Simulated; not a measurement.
Reactions of C$_{2}$H$_{5}$FSn, SMILES `C[CH2][Sn][F]`.

Program: an electronic-structure code. Geometries: PBE0-D4/def2-TZVP. ΔE: electronic, gas phase. CCSD(T)/CBS adds triple-zeta CCSD(T) − MP2 to the extrapolated MP2 energy (def2 sets, frozen cores). This one scheme is used for every species. DFT in def2-TZVPP. Elements past krypton have def2 core potentials. For Sn outer-core shells are correlated without core-valence functions, which leaves a few kJ/mol of doubt a bond. One conformer a species, not always the lowest.

| reaction | ωB97M-V (eV) |
| --- | --- |
| `C[CH2][Sn][F]` + `BB(C)CC` → `C[CH2][Sn][CH2]C` + `BB(C)F` | 0.10 |
| `C[CH2][Sn][F]` + CH₃OH → `C[O][Sn][F]` + ethane | -1.26 |
| `C[CH2][Sn][F]` + `N=C(N)O` → `CNC(=N)O` + `[CH3][Sn][F]` | 0.10 |
| `C[CH2][Sn][F]` + ethane → `C[CH2][Sn][CH2]C` + H–F | 1.56 |

(1) Give the CCSD(T)/CBS values in the same order. (Best estimate.)

Largest T1 diagnostic: 0.017, for `C[O][Sn][F]`.

## Answers

(1) Computed: 0.05, -1.26, 0.12, 1.44 eV.

Wall-clock times of runs on species here: PBE0-D4/def2-TZVP vibrational analysis (8 runs), 1.2 s to 2.2 min each. They ran on 2 to 4 threads of various AMD EPYC and Arm Neoverse processors (where recorded). Some shared hosts; development build.
